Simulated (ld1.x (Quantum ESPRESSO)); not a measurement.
# Po, TM: configuration errors across variants

Po (Z = 84), norm-conserving Troullier–Martins (Kleinman–Bylander form), made with ld1.x (Quantum ESPRESSO) 7.5 (PBE, fully relativistic). Core [Xe] 4f14, reference 5d10 6s2 6p3.5 (charge +0.5). Waves: 6s (bound): rc 1.85 bohr; 6p (bound): rc 2.30 bohr; 5d (bound): rc 1.85 bohr. Local part: all-electron potential smoothed inside 1.45 bohr (lloc = -2). Core correction: Bessel-smoothed model core inside 1.30 bohr.

Open shells are filled in proportion to 2j + 1 (rel_dist='average').

All-electron excitation energies from the reference (eV): (1) 5d10 6s2 6p4 -3.772; (2) 5d10 6s2 6p3 5.614; (3) 5d10 6s2 6p2 22.811; (4) 5d10 6s0 6p6 18.870; (5) 5d10 6s2 6p4.3 -5.210; (6) 5d10 6s1 6p4 17.479; (7) 5d10 6s2 6p1 48.559.

2 further variants failed, have other tests or another functional or relativity, and are left out.

A true bound ghost makes a file unfit for plane-wave use even where its test errors are small: the radial tests pick states by their node count and pass the ghost by.

Errors AE − PS in meV (a dash: test not solved or not reliable):

```csv
change,(1),(2),(3),(4),(5),(6),(7),bound ghosts
base,+1.5,+1.6,+15,-12,+3.4,+9.6,+26,s
"all radii but the core radius scaled by about 1.26 (s 2.34, p 2.90, d 2.34 bohr); local potential all-electron potential smoothed inside 1.82 bohr (lloc = -2)",+1.1,+1.1,+8.1,-7.9,+2.6,+9.3,+5.2,none
wave 6s (bound): rc 1.85 bohr becomes 6s (bound): rc 1.22 bohr,+1.2,+1.3,+9.1,-302,+2.9,-91,+3.0,s
wave 5d (bound): rc 1.85 bohr becomes 5d (bound): rc 2.34 bohr,+1.5,+1.7,+15,-14,+3.4,+9.0,+25,s
```

**Question.** Give the same row for: local potential the s channel.

**Answer.** +0.5, +0.4, +3.6, -28, +1.1, -2.5, +5.3; bound ghosts: none.

Timing: 5 timed runs behind this took 2.2 to 2.5 s of wall time each (median 2.3 s), on one thread (processor not recorded).
